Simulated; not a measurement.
Problem. All-electron calculation, scalar-relativistic Kohn-Sham, LDA (Slater exchange, Perdew-Wang correlation), spin-unpolarised, spherical densities, finite nucleus; Fermi nuclear charge, rms radius of each element as measured or else 0.836 A^(1/3) + 0.57 fm. Program: a radial shooting solver on a logarithmic mesh with Libxc functionals. Response by self-consistent Sternheimer equations with the Hartree and adiabatic LDA kernel, the relativistic mass of each level held fixed and spin-orbit coupling left out. For heavy and open-shell atoms this level of theory can miss by tens of per cent. Estimate the static dipole polarisabilities of Sg ([Rn] 5f14 6d4 7s2) and Sg2+ ([Rn] 5f14 6d3 7s1) and the C6 coefficients of the three pairs.

Solution. alpha = 64.43 and 21.44 bohr^3; C6 = 823.9 (Sg-Sg), 371.7 (Sg-Sg2+), 180.3 (Sg2+-Sg2+) hartree bohr^6.

Of two timed runs behind this, the shorter needed 2.5 s of wall time and the longer 7.9 s, on one thread (processor not recorded).
